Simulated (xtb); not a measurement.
Intended: F5W, doublet, at a GFN2-xTB geometry (such geometries of metal compounds can be far from the true shape), GFN2-xTB with ALPB(water) in xtb 6.7.1.

Input for xtb:
```
$ xtb mol.xyz --gfn 2 --chrg 0 --uhf 1 --alpb water --json

# file mol.xyz
6

W    -0.03014137   -0.02973527    0.01267717
F     1.06889118   -1.06291643    1.07015729
F    -1.46868278    0.66851128   -0.90200882
F     0.37898183    1.81301718    0.23492453
F     1.54533305    0.08537117   -1.04427276
F    -1,27669428   -1.25949322    0.53696527
```

The log (banner, timings and long lists left out):

```
   ID    Z sym.   atoms
    1   74 W      1
    2    9 F      2-6

           -------------------------------------------------
          |                Calculation Setup                |
           -------------------------------------------------

           -------------------------------------------------
          |                 G F N 2 - x T B                 |
           -------------------------------------------------

      * Solvation model:               ALPB
        Solvent                        water
        Parameter file                 internal GFN2-xTB/ALPB
        Dielectric constant                8.0200E+01
        Reference state                gsolv [1 M gas/solution]
        Free energy shift                  1.0808E-03 Eh       6.7819E-01 kcal/mol
        Temperature                        2.9815E+02 K
        Density                            1.0000E+00 kg/L
        Solvent mass                       1.8000E+01 g/mol
        Interaction kernel             P16
        Born radius scaling (c1)           1.4744E+00
        Born radii integrator          GBOBC
        Born offset                        0.0000E+00 a0       0.0000E+00 AA
        H-bond correction              true
        Ion screening                  false
        Surface tension                    1.0000E-05 Eh       1.5569E+01 dyn/cm
        Grid points                               230 per atom

          ...................................................
          :                      SETUP                      :
          :.................................................:
          :  # basis functions                  30          :
          :  # atomic orbitals                  29          :
          :  # shells                           13          :
          :  # electrons                        41          :
          :  max. iterations                   250          :
          :  Hamiltonian                  GFN2-xTB          :
          :  restarted?                      false          :
          :  GBSA solvation                   true          :
          :  PC potential                    false          :
          :  electronic temp.          300.0000000     K    :
          :  accuracy                    1.0000000          :
          :  -> integral cutoff          0.2500000E+02      :
          :  -> integral neglect         0.1000000E-07      :
          :  -> SCF convergence          0.1000000E-05 Eh   :
[...]
         :: total energy             -26.376219869743 Eh    ::
[...]
        29                          0.5780701              15.7301
      -------------------------------------------------------------
                  HL-Gap            0.0387845 Eh            1.0554 eV
             Fermi-level           -0.3811113 Eh          -10.3706 eV

     #   Z          covCN         q      C6AA      α(0)
     1  74 W        3.794     1.574   338.354    40.570
     2   9 F        0.762    -0.332    12.696     4.209
     3   9 F        0.759    -0.308    12.415     4.162
     4   9 F        0.757    -0.330    12.667     4.204
     5   9 F        0.757    -0.317    12.522     4.179
     6   9 F        0.764    -0.287    12.176     4.122

 Mol. C6AA /au·bohr⁶  :       1231.500900
 Mol. C8AA /au·bohr⁸  :      90337.995300
 Mol. α(0) /au        :         61.444550

Wiberg/Mayer (AO) data.
largest (>0.10) Wiberg bond orders for each atom

 ---------------------------------------------------------------------------
     #   Z sym  total        # sym  WBO       # sym  WBO       # sym  WBO
 ---------------------------------------------------------------------------
     1  74 W    4.900 --     6 F    1.041     3 F    0.984     5 F    0.974
                             4 F    0.955     2 F    0.946
     2   9 F    1.128 --     1 W    0.946
     3   9 F    1.165 --     1 W    0.984
     4   9 F    1.127 --     1 W    0.955
     5   9 F    1.148 --     1 W    0.974
     6   9 F    1.218 --     1 W    1.041
 ---------------------------------------------------------------------------

Topologies differ in total number of bonds
Writing topology from bond orders to xtbtopo.mol

molecular dipole:
                 x           y           z       tot (Debye)
 q only:       -0.525      -0.308       0.079
   full:       -0.713      -0.406       0.074       2.093
molecular quadrupole (traceless):
                xx          xy          yy          xz          yz          zz
 q only:       -2.032       0.275      -1.595      -0.814       3.454       3.627
  q+dip:       -2.304       0.480      -1.762      -0.955       3.826       4.067
   full:       -2.058       0.542      -1.821      -0.892       3.730       3.879

           -------------------------------------------------
          | TOTAL ENERGY              -26.376219869743 Eh   |
          | GRADIENT NORM               0.115186522389 Eh/α |
          | HOMO-LUMO GAP               1.055379506541 eV   |
           -------------------------------------------------

normal termination of xtb
```

**Question.** What went wrong, and how is it mended?

**Answer.** A coordinate of atom 6 has a decimal comma. The run ends without an error, but with the wrong result: -26.37622 Eh against -26.39191 Eh for the correct input (9.84 kcal/mol). Sign: gradient norm 0.115 Eh/bohr in place of 0.005 Eh/bohr; the gap hardly moves (1.055 eV against 1.054 eV). Mend: use a decimal point.
```diff
-F    -1,27669428   -1.25949322    0.53696527
+F     -1.27669428    -1.25949322     0.53696527
```
